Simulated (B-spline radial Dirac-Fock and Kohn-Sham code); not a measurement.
Run log: Rf

ΔSCF core binding energies without Breit or QED terms, calculated with a radial atomic solver. Keys: rel is the Hamiltonian (dirac, or spin-free x2c and nr, where L3 and M5 stand for the whole 2p and 3d shells), method is hf or an exchange,correlation pair (spin-unpolarised, also for the hole states), nuc the nuclear model, radius_factor scales its radius, rmax is the box in bohr, h the logarithmic mesh step, order the B-spline order, points the quadrature points per cell, c_factor scales the speed of light, and damp, ndamp, maxit and tol steer the iteration. The run stops when the commutator error falls below 10·tol·max(1, Z/10), or the numerical noise floor, and the energy has settled to about 1e-8 Ha; the virial ratio is −V/T.

Input (task.json):

```json
{"items": [{"Z": 104, "q": 0, "cfg": [[1, 0, 2], [2, 0, 2], [2, 1, 6], [3, 0, 2], [3, 1, 6], [3, 2, 10], [4, 0, 2], [4, 1, 6], [4, 2, 10], [4, 3, 14], [5, 0, 2], [5, 1, 6], [5, 2, 10], [5, 3, 14], [6, 0, 2], [6, 1, 6], [6, 2, 2], [7, 0, 2]], "A": 267, "rrms": 5.9532, "do": "settings", "holes": ["K", "L3", "M5"],
  "settings": [{"rel": "dirac", "method": "hf", "nuc": "fermi", "radius_factor": 1.0, "rmax": 45.0, "h": 0.3, "order": 8, "points": 10, "c_factor": 1.0, "maxit": 60, "damp": 0.5, "ndamp": 3, "tol": 1e-14}]}]}
```

Command: `python xray2_run.py task.json out`

Ground-state iterations:

```
iter   energy (Ha)        error
   1   -38687.80174313  6.21e+00
   2   -38690.88342344  4.11e-01
   3   -38692.63865057  1.19e-01
   4   -38692.68325624  5.41e-02
   5   -38692.68581278  1.14e-02
   6   -38692.68614219  2.99e-03
   7   -38692.68627020  1.26e-03
   8   -38692.68629631  5.26e-05
   9   -38692.68629643  3.33e-05
  10   -38692.68629646  4.16e-06
  11   -38692.68629646  1.12e-06
  12   -38692.68629646  1.73e-07
  13   -38692.68629646  1.29e-08
```

The ground state converged in 13 iterations, with total energy -38692.68630 Ha, virial ratio 1.75450 and highest orbital energy -5.12 eV. ΔSCF binding energies: K (1s) 157948.7 eV, L3 (2p3/2) 22964.5 eV, M5 (3d5/2) 5029.9 eV.

One setting is outside the advised range (tolerance below the noise), but here it does no visible harm: the result matches the run with default settings.
